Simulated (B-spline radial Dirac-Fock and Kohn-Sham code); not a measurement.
## Auger decay of the 4f7/2 hole in Ac⁴⁺

System: Ac⁴⁺, configuration [Xe] 4f14 5d10 6s2 6p5.

Input file task.json (cfg lists n, l and occupation; rrms is the nuclear radius in fm):

```json
{"items": [{
  "Z": 89,
  "q": 4,
  "cfg": [[1, 0, 2], [2, 0, 2], [2, 1, 6], [3, 0, 2], [3, 1, 6], [3, 2, 10], [4, 0, 2], [4, 1, 6], [4, 2, 10], [4, 3, 14], [5, 0, 2], [5, 1, 6], [5, 2, 10], [6, 0, 2], [6, 1, 5]],
  "A": 227,
  "rrms": 5.6697,
  "do": ["binding", "quiet", "decay"],
  "holes": ["K", "L1", "L2", "L3", "M1", "M2", "M3", "M4", "M5", "N1", "N2", "N3", "N4", "N5", "N6", "N7"]
}]}
```

Run with: `python xray_run.py task.json out`

Method: independent-particle radiative and Coulomb Auger rates from relativistic LDA hole-state orbitals, with Dirac-Fock energies. Computed with a radial atomic solver. Kinetic energies are configuration averages from the vacuum level; the two-hole energies are estimated from single-hole states.

```tsv
transition	kinetic energy (eV)	width (meV)	share (%)
N7-O3P1	–	5.57	8.4
N7-O3P2	–	1.74	2.6
N7-O3P3	–	6.06	9.1
N7-O4O4	76.70	1.61	2.4
N7-O4O5	82.85	17.7	26.7
N7-O5O5	89.45	17.0	25.6
N7-O5P1	133.5	1.68	2.5
N7-O5P2	153.4	1.51	2.3
N7-O4P3	155.7	3.30	5.0
N7-O5P3	162.0	7.34	11.1
```

A dash stands for an energy that rests on an unreliable hole state.

The listed channels hold 96 % of the non-radiative rate. Summed by principal shells, of 0.0664 eV in all: NOO 54.7 %, NOP 44.3 %, NPP 1.0 %.
